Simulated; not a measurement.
No IV, configuration [Hg] 5f13 6p4 7s2 (not the ground configuration). Method: Dirac Kohn-Sham, PBE, spin-unpolarised, spherical densities, finite nucleus; open shells fill j = l - 1/2 first; Fermi nuclear charge, rms radius 5.9 fm (estimated from 0.836 A^(1/3) + 0.57 fm); computed with a radial shooting solver on a logarithmic mesh with Libxc functionals.

Spin-orbit splittings of the eigenvalues, e(l+1/2) - e(l-1/2), with zeta = 2 splitting/(2l+1) and mean radii in bohr:

\begin{tabular}{lrrrrr}
shell & occ. & splitting (eV) & zeta (eV) & <r> j=l-1/2 & <r> j=l+1/2 \\ \hline
2p & 6 & 6486 & 4324 & 0.03804 & 0.04974 \\
3p & 6 & 1534 & 1023 & 0.1169 & 0.1377 \\
3d & 10 & 290.0 & 116.0 & 0.1180 & 0.1240 \\
4p & 6 & 420.2 & 280.1 & 0.2666 & 0.3060 \\
4d & 10 & 73.70 & 29.48 & 0.2991 & 0.3103 \\
4f & 14 & 20.71 & 5.919 & 0.2921 & 0.2974 \\
5p & 6 & 110.6 & 73.74 & 0.5612 & 0.6436 \\
5d & 10 & 16.26 & 6.503 & 0.6998 & 0.7275 \\
5f & 13 & 2.526 & 0.7216 & 0.9742 & 1.002 \\
6p & 4 & 18.68 & 12.46 & 1.299 & 1.536 \\
6d & 0 & 1.500 & 0.5999 & 2.063 & 2.158 \\
7p & 0 & 3.225 & 2.150 & 3.110 & 3.536 \\
\end{tabular}

The run behind this took 0.24 s on one thread (processor not recorded).
